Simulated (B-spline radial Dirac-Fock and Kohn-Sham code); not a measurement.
**Binding energies of Fm²⁸⁺ at several levels of theory**

System: the Fm²⁸⁺ ion in the configuration [Xe] 4f14 5d4.

The density-functional columns are spherical, spin-unpolarised Dirac-Kohn-Sham results without Breit or QED terms: −ε is minus the orbital energy of the initial state and ΔSCF the difference of two total energies. The reference in the last column comes from relaxed Dirac-Fock hole states (ΔSCF) with Breit and QED corrections and a finite nucleus. All numbers are from a radial finite-basis atomic code, in eV; a selection of levels is shown. The Kohn-Sham columns are given as differences from the reference. For the 1s level of heavy atoms much of the gap between ΔSCF and the reference is the Breit and QED part, -991.9 eV here; for other levels the error of the functional can be larger.

```
level  LDA −ε − DF  LDA ΔSCF − DF  Dirac-Fock
    K        +94.6         +999.3    142723.5
   L1       -198.2           -9.7     28388.5
   L2       -106.4         +139.7     27445.4
   L3       -171.9          +11.1     21670.4
   M1       -140.1          -73.6      8010.2
   M2       -110.8          -39.1      7581.4
   M3       -115.2          -54.0      6208.7
   M4        -88.8          -16.9      5550.3
   M5        -92.9          -24.4      5289.4
   N1        -87.5          -52.4      2730.7
   N2        -75.0          -39.6      2531.4
   N3        -73.5          -41.4      2151.2
   N4        -56.7          -24.0      1838.3
   N5        -56.5          -24.6      1770.3
   N6        -34.9           -1.2      1359.6
   N7        -35.5           -2.3      1341.1
   O1        -30.2           -9.6      1171.7
   O2        -20.3           -0.1      1080.9
   O3        -21.2           -2.7       967.9
 O4,5        -15.1           +2.4       825.4
```

Values without a named source are computed, but for edge energies of neutral atoms, which are taken from tables.
